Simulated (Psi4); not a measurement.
Here is a job for Psi4, on a singlet cation with one C–H bond stretched to 1.8 times its length.
```
memory 2 GB

molecule mol {
1 1
  C    -2.333410   -0.639397    1.511714
  C    -1.166214   -0.701153    0.530923
  C    -1.612457   -0.361307   -0.887050
  C    -0.078793    0.294964    0.966324
  Ge    1.289394    0.341241   -0.484421
  H    -3.096753   -1.354957    1.218446
  H    -3.135628    1.144855    1.527685
  H    -2.009480   -0.885513    2.518928
  H    -0.752249   -1.717074    0.543691
  H    -2.025386    0.645910   -0.937164
  H    -0.743143   -0.413225   -1.576979
  H    -2.360734   -1.062477   -1.248424
  H     0.388164    0.003326    1.912076
  H    -0.488416    1.306633    1.073966
  H     1.675565    1.552495   -1.345485
  H     2.076160   -0.905324   -0.909644
}

set basis sto-3g
set reference uhf
set stability_analysis follow
set scf_type pk

energy('scf')
print_variables()
```

### Question
Estimate the number of basis functions that HF/STO-3G run with Psi4 1.11 returns for this input.

### Answer
49

### Question
Give the <S^2> at the level HF/STO-3G.

### Answer
0.750. The run ends on a broken-symmetry UHF solution, heavily spin-contaminated: a pure singlet would have 0. The likeness to a doublet's value is a coincidence, as the numbers of alpha and beta electrons are equal.

### Question
Give the nuclear repulsion energy at the level HF/STO-3G.

### Answer
345.1504 Eh

### Question
What is the computed total energy (HF/STO-3G)?

### Answer
-2207.4298 Eh
